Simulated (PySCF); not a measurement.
Does the structure fit the spectrum?

A compound C6H7NO2 gives the data below (simulated from a calculation) and was assigned the structure `COc1cc(O)ccn1`.

$^{13}$C{$^{1}$H} NMR (computed): δ 174.2 (C), 159.1 (CH), 145.1 (C), 132.1 (CH), 118.2 (CH), 30.0 (CH3).

$^{1}$H NMR (600 MHz, computed): δ 7.73 (d, 1H), 7.11 (s, 1H), 6.39 (d, 1H), 4.41 (br s, 1H), 2.77 (s, 3H).

[PySCF 2.14.0 with density-fitted response routines: shieldings: GIAO PBE0/pcSseg-1; structure optimised with GFN2-xTB; no relativistic terms; one computed conformer; in vacuum; one averaged value for each set of equivalent atoms]

References, each an isolated molecule treated in the same way: $^{1}$H (σ = 31.72 ppm), $^{13}$C (σ = 186.93 ppm) against TMS.

Task: Compare with the shifts computed for the proposed structure, pairing carbons in order of shift.

Result: Atom-mapped SMILES (the numbers label the heavy atoms): `[CH3:1][O:2][c:3]1[cH:4][c:5]([OH:6])[cH:7][cH:8][n:9]1` (H(Xn): hydrogen on atom n).

```json
{"atom": "C3", "computed for proposal": "173.0", "given list": "174.2", "difference": "-1.2"}
{"atom": "C5", "computed for proposal": "171.7", "given list": "159.1", "difference": "+12.6"}
{"atom": "C8", "computed for proposal": "154.7", "given list": "145.1", "difference": "+9.6"}
{"atom": "C7", "computed for proposal": "108.8", "given list": "132.1", "difference": "-23.3"}
{"atom": "C4", "computed for proposal": "98.4", "given list": "118.2", "difference": "-19.8"}
{"atom": "C1", "computed for proposal": "55.9", "given list": "30.0", "difference": "+25.9"}
```

The rms difference is 17.6 ppm and the largest +25.9 ppm at C1 (methyl carbon bonded to O). The carbon types in order of shift don't match either: C, C, CH, CH, CH, CH3 for the proposal against C, CH, C, CH, CH, CH3 in the data. The proposal doesn't fit.

Task: Which isomer fits?

Result: SMILES O=c1c(NC)cocc1.

1. Carbon types of the structure: 2 × C, 3 × CH, 1 × CH3, leaving 1 H on heteroatoms.
2. δC 174.2: ring carbonyl carbon.
3. δC 159.1, 132.1, 118.2: unsaturated ring CH.
4. δC 145.1: unsaturated ring carbon.
5. δH 2.77: hydrogen on a methyl carbon bonded to N; its carbon carries N, hence the downfield position.

Other isomers checked: CNc1ccoc(=O)c1 (rms 18.4 ppm).

This is the structure that produced the data.

Exchangeable OH/NH protons stand at their gas-phase positions; hydrogen bonding in a real sample shifts them, mostly to higher δ. Shifts are as computed. Against solution values, carbons near 30 ppm lie about +3 ppm off and those near 130 ppm about +5 ppm (rms about the fit 2.1 ppm; single classes can miss by 10 ppm). Of 1328 compounds with measured shifts, 309 miss one by over three times the rms of a fit or turn the order of signals round; such compounds aren't used in these exercises. Signals without a measured value on file couldn't be tested in this way; 1H shifts scatter by 0.2 ppm about their fit, and single ones miss by 0.5 ppm. No couplings were computed; multiplicities are counted from neighbouring protons, with m where these are inequivalent, close in shift, in a saturated or five-membered ring or joined by F or P, and br s for small geminal =CH2 splittings.

Timing: 3 timed runs behind this (PBE0/pcSseg-1 NMR shielding; inputs of 16 atoms) took 26 to 49 s of wall time each, on one thread of various Arm Neoverse processors. The hosts were shared, so the times are rough.
